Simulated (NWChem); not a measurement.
```json
[
 {"": "A", "SMILES": "F[Si@H]1C[SiH2][C@@H]1[SiH3]", "formula": "C2H9FSi3", "geometry optimised at": "PBE0/def2-SVP"},
 {"": "B", "SMILES": "ClC(=C(Br)F)Cl", "formula": "C2BrCl2F", "geometry optimised at": "PBE0/def2-SVP"},
 {"": "C", "SMILES": "Oc1ccco1", "formula": "C4H4O2", "geometry optimised at": "PBE0/def2-SVP"},
 {"": "D", "SMILES": "C=C[C@H](C)F", "formula": "C4H7F", "geometry optimised at": "PBE0/def2-SVP"}
]
```

Task: Rank by solvation free energy in water, lowest first, as NWChem gives it at PBE/def2-SVP with SMD on gas-phase geometries. Flexible species stand in one conformer each, which need not be the lowest.

Result: C (-4.3 kcal/mol), D (0.5 kcal/mol), B (1.9 kcal/mol), A (2.6 kcal/mol)
